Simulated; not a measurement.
Basis sets compared for InCl2(nPr) (C3H7Cl2In). Total charge 0; singlet. Geometry r2SCAN-D4/def2-SVP. The program on 2 threads of AMD EPYC 7R13 on a shared host; times are rough, and most runs start from earlier orbitals.

```csv
atom,x (Å),y (Å),z (Å)
In1,-0.889,1.993,1.114
Cl2,-1.949,3.751,-0.044
Cl3,-1.581,1.926,3.367
C4,0.474,0.576,0.213
C5,-0.236,-0.678,-0.302
C6,0.746,-1.667,-0.931
H7,1.221,0.331,0.987
H8,0.988,1.115,-0.600
H9,-1.003,-0.404,-1.047
H10,-0.776,-1.177,0.524
H11,1.504,-1.992,-0.200
H12,0.225,-2.565,-1.299
H13,1.276,-1.211,-1.783
```

In the def2 sets In takes a core potential; there is no spin–orbit coupling.

Binding counts from free atoms (In doublet, Cl doublet, C triplet, H doublet) in the same basis, without a counterpoise term.

```csv
level,functions,energy (Eh),HOMO (eV),LUMO (eV),binding per atom (eV),wall time
PBE-D4/def2-SVP,139,-1228.2543,-6.81,-2.43,3.78,2.2 s
PBE-D4/def2-TZVP,259,-1228.7135,-6.95,-2.62,3.76,3.9 s
PBE0-D4/def2-SVP,139,-1228.3574,-8.06,-1.60,3.74,3.5 s
PBE0-D4/def2-TZVP (with forces),259,-1228.8080,-8.14,-1.77,3.72,12 s
```

Problem. Estimate the rows for PBE-D4/def2-TZVPD, PBE0-D4/def2-TZVPD.

Solution. 
```tsv
level	functions	energy (Eh)	HOMO (eV)	LUMO (eV)	binding per atom (eV)	wall time
PBE-D4/def2-TZVPD	322	-1228.7153	-6.99	-2.71	3.75	11 s
PBE0-D4/def2-TZVPD	322	-1228.8094	-8.17	-1.87	3.72	6.5 s
```
